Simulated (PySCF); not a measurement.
Match the calculated data to a structure.

All candidates are C8H6N2.

| technique | computed result |
| --- | --- |
| Rotational structure | rotational constants A, B, C: 5.146, 0.735, 0.653 GHz [GFN2-xTB] |
| Polarisability | 108.9 au [CAM-B3LYP/def2-SVPD] |
| Dipole | 5.51 D [CAM-B3LYP/def2-SVPD] |
| UV, first state | lowest singlet excitation: 4.19 eV (296 nm, f = 0.123) [TDDFT CAM-B3LYP/def2-SVPD] |
| Triplet | lowest triplet excitation (Tamm–Dancoff): 3.22 eV [TDA CAM-B3LYP/def2-SVPD] |
| UV, strongest line | among the 8 lowest singlet transitions: S8 at 6.90 eV (180 nm, f = 0.574) [TDDFT CAM-B3LYP/def2-SVPD] |

Electronic properties: PySCF, gas phase, density fitting. Levels stand in brackets. The structure is a single GFN2-xTB conformer in the gas phase; no vibrational or solvent corrections.

Task: Which candidate is it?
A. `C=Nc1ccc(C#N)cc1`
B. `c1cnc2ncccc2c1`
C. `N#C[C@@]12CC=C[C@]1(C#N)C2`
D. `C=Cc1cc(C#N)ccn1`
E. `C#Cc1cnncc1C=C`

Result: A. It is `C=Nc1ccc(C#N)cc1`. Numbering: `[CH2:1]=[N:2][c:3]1[cH:4][cH:5][c:6]([C:7]#[N:8])[cH:9][cH:10]1`. Its formula, C8H6N2, gives 7 degrees of unsaturation: 1 ring and 6 π bonds in the structure found (Kekulé form). The optimised geometry has point group C1 and is an asymmetric top.

The others, at the same levels:
- `N#C[C@@]12CC=C[C@]1(C#N)C2` fails: its computed lowest singlet excitation is 6.40 eV (194 nm, f = 0.082) (against 4.19 eV), lowest triplet excitation (Tamm–Dancoff) is 4.20 eV (against 3.22 eV) and static isotropic polarisability is 90.7 au (against 108.9 au).
- `c1cnc2ncccc2c1` fails: its computed lowest triplet excitation (Tamm–Dancoff) is 3.44 eV (against 3.22 eV), strongest line among the 8 lowest singlet transitions is S8 at 6.50 eV (191 nm, f = 1.131) (against S8 at 6.90 eV) and static isotropic polarisability is 103.7 au (against 108.9 au).
- `C=Cc1cc(C#N)ccn1` fails: its computed lowest singlet excitation is 4.46 eV (278 nm, f = 0.002) (against 4.19 eV), strongest line among the 8 lowest singlet transitions is S5 at 6.12 eV (203 nm, f = 0.786) (against S8 at 6.90 eV) and static isotropic polarisability is 107.4 au (against 108.9 au).
- `C#Cc1cnncc1C=C` fails: its computed lowest singlet excitation is 3.40 eV (364 nm, f = 0.003) (against 4.19 eV), lowest triplet excitation (Tamm–Dancoff) is 2.74 eV (against 3.22 eV) and strongest line among the 8 lowest singlet transitions is S6 at 5.67 eV (219 nm, f = 0.397) (against S8 at 6.90 eV).

Each candidate is one conformer, not necessarily the lowest. The conformers computed, where there is a choice (atom-mapped SMILES and torsion angles):
- `[CH2:1]=[N:2][c:3]1[cH:4][cH:5][c:6]([C:7]#[N:8])[cH:9][cH:10]1`: C1–N2–C3–C4 55°
- `[CH2:1]=[CH:2][c:3]1[cH:4][c:5]([C:6]#[N:7])[cH:8][cH:9][n:10]1`: C1–C2–C3–C4 180°
- `[CH:1]#[C:2][c:3]1[cH:4][n:5][n:6][cH:7][c:8]1[CH:9]=[CH2:10]`: C7–C8–C9–C10 -13°

The conformers of `N#C[C@@]12CC=C[C@]1(C#N)C2` aren't listed.

Cost: 5 timed runs behind this (TDDFT CAM-B3LYP/def2-SVPD; inputs of 16 atoms) took 54 to 81 s of wall time each (median 64 s), on one thread of Arm Neoverse V1 (where recorded). Some hosts were shared with other jobs, which can slow a run.
